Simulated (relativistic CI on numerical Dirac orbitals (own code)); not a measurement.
## One change at a time: Ds62+

Base calculation: Dirac-Coulomb-Breit CI, KLI orbitals optimised for each configuration, model QED, unscaled Slater integrals.

CI space (outside the closed core [Ar] 3d10): 4s2.4p6.4d10.4f2, 4s2.4p6.4d9.4f3, 4s2.4p5.4d10.4f3, 4s2.4p6.4d10.4f.5s, 4s2.4p6.4d10.4f.5p, 4s2.4p6.4d10.5s2, 4s.4p6.4d10.4f3, 4s2.4p6.4d9.4f2.5s, 4s2.4p6.4d10.5s.5p, 4s2.4p6.4d10.4f.5d, 4s2.4p6.4d9.4f2.5p, 4s2.4p6.4d10.4f.5f, 4s2.4p6.4d10.4f.5g, 4s2.4p6.4d10.5p.5d, 4s2.4p5.4d10.4f2.5s, 4s2.4p6.4d10.4f.6s, 4s2.4p6.4d10.4f.6p, 4s2.4p6.4d10.4f.6d, 4s2.4p6.4d10.4f.6g, 4s.4p6.4d10.4f.5s2, 4s2.4p6.4d10.4f.7s, 4s2.4p6.4d10.5s.5d, 4s2.4p6.4d9.5s2.5d, 4s2.4p6.4d10.5p2, 4s2.4p6.4d9.5s.5p2, 4s2.4p6.4d10.5d2, 4s2.4p6.4d9.5s.5d2. Double excitations out of closed p, d and f shells are left out; levels of such configurations are missing from the list, as are those of other unlisted configurations, and high levels can miss mixing partners.

Variants: (1) P86 correlation estimate; (2) non-relativistic limit; (3) only the first configuration. Shifts of the energy above 4s2.4p6.4d10.4f2 3H_4, in eV, for the lowest level and the first level of each name with at least 55 % of one term (blank where a level changes its place among those of its configuration and J or its character, or is not in the variant):

```csv
Level,Base,Δ(1),Δ(2),Δ(3)
4s2.4p6.4d10.4f2 3H_4,0.000,0.000,0.000,0.000
4s2.4p6.4d10.4f2 3F_2,6.549,0.000,-3.206,+0.252
4s2.4p6.4d10.4f2 3P_0,23.733,0.000,-7.945,+0.445
4s2.4p6.4d10.4f2 3H_5,40.633,0.000,-40.633,+0.002
4s2.4p6.4d10.4f2 3F_3,44.394,0.000,-41.051,+0.149
4s2.4p6.4d10.4f2 1I_6,52.067,0.000,,+0.202
4s2.4p6.4d10.4f2 3P_1,57.415,0.000,-41.628,+0.511
4s2.4p6.4d10.4f2 3H_6,85.107,0.000,,+0.073
4s2.4p6.4d10.4f2 3F_4,86.144,0.000,,+0.074
4s2.4p6.4d10.4f2 1S_0,112.701,0.000,-75.166,+0.314
4s2.4p6.4d9.4f3 5G°_2,385.466,+0.221,-19.303,
```

At this charge energies of transitions that change n are usually good to better than 1 %, and those within a shell (Δn = 0) to a few per cent.

Ionisation energy from the two ground configurations alone: base 4015.42 eV; P86 correlation estimate 4020.02 eV.

LS names give the leading component of a level, which can be under half, so a name can repeat, a term be missing and a line seem to break the LS rules.

Run times: 4 timed runs behind this took 0.06 to 2.9 s of wall time each, on one thread of Arm Neoverse V2. The hosts were shared with other jobs.
